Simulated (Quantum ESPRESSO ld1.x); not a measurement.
Values are calculated unless marked as measured or tabulated.
Bi4+, 79 electrons, occupied as [Xe] 4f14 5d10 6s1. Level of theory: non-relativistic Kohn-Sham, PBE, spin-unpolarised, spherical densities, point nucleus; relativity is left out, which matters for an element this heavy (ld1.x of Quantum ESPRESSO 7.5).

Normalised radial functions P(r) = r R(r), r in bohr:

r               4p       5p
0.0006047   0.0010   0.0005
0.000813    0.0019   0.0008
0.001093    0.0033   0.0015
0.001469    0.0059   0.0026
0.001976    0.0105   0.0046
0.002656    0.0185   0.0081
0.003571    0.0322   0.0141
0.004801    0.0552   0.0243
0.006455    0.0930   0.0409
0.008679    0.1529   0.0672
0.01167     0.2430   0.1068
0.01569     0.3683   0.1617
0.02109     0.5218   0.2289
0.02836     0.6697   0.2931
0.03813     0.7350   0.3201
0.05126     0.6003   0.2577
0.06892     0.1690   0.0640
0.09266    -0.4921  -0.2269
0.1246     -1.0163  -0.4422
0.1675     -0.8595  -0.3322
0.2252      0.1560   0.1548
0.3028      1.3721   0.6215
0.407       1.8058   0.4924
0.5473      1.2881  -0.2773
0.7358      0.5394  -1.0336
0.9892      0.1266  -1.1647
1.33        0.0148  -0.7538
1.788       0.0007  -0.2994
2.404       0.0000  -0.0693
3.232       0.0000  -0.0082
4.346       0.0000  -0.0004
5.843       0.0000  0.0000

4p: eigenvalue -672.17 eV, 2 radial nodes at r = 0.0748, 0.217 bohr, <r> = 0.422 bohr, 90 % of the charge inside 0.609 bohr. 5p: eigenvalue -128.89 eV, 3 radial nodes at r = 0.0739, 0.208, 0.499 bohr, <r> = 0.987 bohr, 90 % of the charge inside 1.42 bohr.

Run time: the calculation behind this needed 0.77 s of wall time on one thread (processor not recorded).
